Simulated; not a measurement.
Input file:

```yaml
crystal:
  lattice:
    - [7.67918, 0.0, 0.0]
    - [0.0, 15.358359, 0.0]
    - [0.0, 0.0, 19.2555]
  atoms:
    - { symbol: H, position: [0.409392, 0.0, 0.0519332] }
    - { symbol: H, position: [0.090608, 0.0, 0.0519332] }
    - { symbol: H, position: [0.909392, 0.0, 0.0519332] }
    - { symbol: H, position: [0.590608, 0.0, 0.0519332] }
    - { symbol: H, position: [0.409392, 0.25, 0.0519332] }
    - { symbol: H, position: [0.090608, 0.25, 0.0519332] }
    - { symbol: H, position: [0.909392, 0.25, 0.0519332] }
    - { symbol: H, position: [0.590608, 0.25, 0.0519332] }
    - { symbol: H, position: [0.409392, 0.5, 0.0519332] }
    - { symbol: H, position: [0.090608, 0.5, 0.0519332] }
    - { symbol: H, position: [0.909392, 0.5, 0.0519332] }
    - { symbol: H, position: [0.590608, 0.5, 0.0519332] }
    - { symbol: H, position: [0.409392, 0.75, 0.0519332] }
    - { symbol: H, position: [0.090608, 0.75, 0.0519332] }
    - { symbol: H, position: [0.909392, 0.75, 0.0519332] }
    - { symbol: H, position: [0.590608, 0.75, 0.0519332] }
    - { symbol: Si, position: [0.25, 0.0, 0.0968814] }
    - { symbol: Si, position: [0.75, 0.0, 0.0968814] }
    - { symbol: Si, position: [0.25, 0.25, 0.0968814] }
    - { symbol: Si, position: [0.75, 0.25, 0.0968814] }
    - { symbol: Si, position: [0.25, 0.5, 0.0968814] }
    - { symbol: Si, position: [0.75, 0.5, 0.0968814] }
    - { symbol: Si, position: [0.25, 0.75, 0.0968814] }
    - { symbol: Si, position: [0.75, 0.75, 0.0968814] }
    - { symbol: Si, position: [0.25, 0.125, 0.1673807] }
    - { symbol: Si, position: [0.75, 0.125, 0.1673807] }
    - { symbol: Si, position: [0.25, 0.375, 0.1673807] }
    - { symbol: Si, position: [0.75, 0.375, 0.1673807] }
    - { symbol: Si, position: [0.25, 0.625, 0.1673807] }
    - { symbol: Si, position: [0.75, 0.625, 0.1673807] }
    - { symbol: Si, position: [0.25, 0.875, 0.1673807] }
    - { symbol: Si, position: [0.75, 0.875, 0.1673807] }
    - { symbol: Si, position: [0.0, 0.125, 0.2378801] }
    - { symbol: Si, position: [0.5, 0.125, 0.2378801] }
    - { symbol: Si, position: [0.0, 0.375, 0.2378801] }
    - { symbol: Si, position: [0.5, 0.375, 0.2378801] }
    - { symbol: Si, position: [0.0, 0.625, 0.2378801] }
    - { symbol: Si, position: [0.5, 0.625, 0.2378801] }
    - { symbol: Si, position: [0.0, 0.875, 0.2378801] }
    - { symbol: Si, position: [0.5, 0.875, 0.2378801] }
    - { symbol: Si, position: [0.0, 0.0, 0.3083794] }
    - { symbol: Si, position: [0.5, 0.0, 0.3083794] }
    - { symbol: Si, position: [0.0, 0.25, 0.3083794] }
    - { symbol: Si, position: [0.5, 0.25, 0.3083794] }
    - { symbol: Si, position: [0.0, 0.5, 0.3083794] }
    - { symbol: Si, position: [0.5, 0.5, 0.3083794] }
    - { symbol: Si, position: [0.0, 0.75, 0.3083794] }
    - { symbol: Si, position: [0.5, 0.75, 0.3083794] }
    - { symbol: Si, position: [0.25, 0.0484534, 0.3768014] }
    - { symbol: Si, position: [0.75, 0.0484534, 0.3768014] }
    - { symbol: Si, position: [0.25, 0.2015466, 0.3581055] }
    - { symbol: Si, position: [0.75, 0.2015466, 0.3581055] }
    - { symbol: Si, position: [0.25, 0.5484534, 0.3768014] }
    - { symbol: Si, position: [0.75, 0.5484534, 0.3768014] }
    - { symbol: Si, position: [0.25, 0.7015466, 0.3581055] }
    - { symbol: Si, position: [0.75, 0.7015466, 0.3581055] }
    - { symbol: F, position: [0.935004, 0.9325736, 0.3747241], spin: 1.0 }
magnetization:
  spin_polarized: true
basis:
  ecutwfc: 420.0
kpoints:
  mp_grid: { grid: [2, 1, 1] }
hamiltonian:
  xc: pbe
  dispersion: d3bj
  pseudopotentials: { kind: paw, paw: { folder: soft_1 } }
scf:
  occupations: { method: gaussian, width: 0.02 }
  lower_state_search: "off"
relax:
  f_tol: 0.03
  max_steps: 60
  adjacent_minimum: "off"
  constraints:
    - { sites: [0, 1, 2, 3, 4, 5, 6, 7, 8, 9, 10, 11, 12, 13, 14, 15, 16, 17, 18, 19, 20, 21, 22, 23] }
```

Launched with:

```bash
$ dft run input.yaml --threads 4 --pin off --max-ram 10240MiB --backend cpu --events-out ev --progress --plain --runs-dir out
```

Hardware: 4 threads of AMD EPYC 7R43 64-Core Processor (Zen 3), with other jobs on the host.

Question: Roughly how long does this run take, and how much memory?

Answer: 8.8 min, with a peak of 5.7 GiB, for 19 ionic steps.
